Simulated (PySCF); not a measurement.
## Two probes of the same atoms: core binding energy and nuclear shielding

Compound: C₄H₅F₃S.
Structure used (PBE0-D3(BJ)/def2-SVP), in Å, numbered top down from 1:
```
atom  x, y, z in Å
F1     1.9789   -1.0919    0.5362
C2     2.1692    0.0503   -0.1246
F3     3.3412   -0.0244   -0.7454
F4     2.2350    1.0167    0.7892
S5     0.8923    0.3673   -1.3665
C6    -0.5024    0.5872   -0.2776
C7    -1.1122   -0.5942    0.4232
C8    -1.8163    0.0214   -0.7403
H9    -0.5219    1.5538    0.2340
H10   -1.5030   -0.4207    1.4292
H11   -0.6331   -1.5649    0.2800
H12   -2.7069    0.6293   -0.5640
H13   -1.8235   -0.5326   -1.6827
```

Binding energies: delta-SCF UKS SCAN, pcX-2 on the ionised atom, pcseg-1 elsewhere, spin-free X2C in PySCF. Shieldings: GIAO PBE0/pcSseg-1, non-relativistic, same geometry.

```csv
atom,C 1s (eV)
C2,298.33
C6,291.73
C7,291.14
```

Question: What are the absolute isotropic shieldings of these atoms?

Answer: 
```tsv
atom	environment	C 1s (eV)	isotropic shielding (ppm)
C7	three-membered-ring carbon	291.14	172.9
C6	sp3 carbon bound to sulfur	291.73	171.0
C2	CF3 carbon	298.33	45.1
```

Question: Among the listed atoms, is the one with the highest binding energy also the least shielded?

Answer: Yes: C2 has both (298.33 eV, 45.1 ppm).

By binding energy: C7 < C6 < C2. By shielding: C2 < C6 < C7.

Of atoms equivalent by bonding only the ionised one is listed; its partners' own values can differ in this conformer. One conformer (not necessarily the lowest) at the PBE0-D3(BJ)/def2-SVP geometry, without solvent, vibrations or thermal averaging.

Cost: of two timed runs behind this (inputs of 13 atoms), the shorter took 18 s of wall time and the longer 46 s, on one thread (processor not recorded). Among them: PBE0/pcSseg-1 NMR shielding, 18 s.
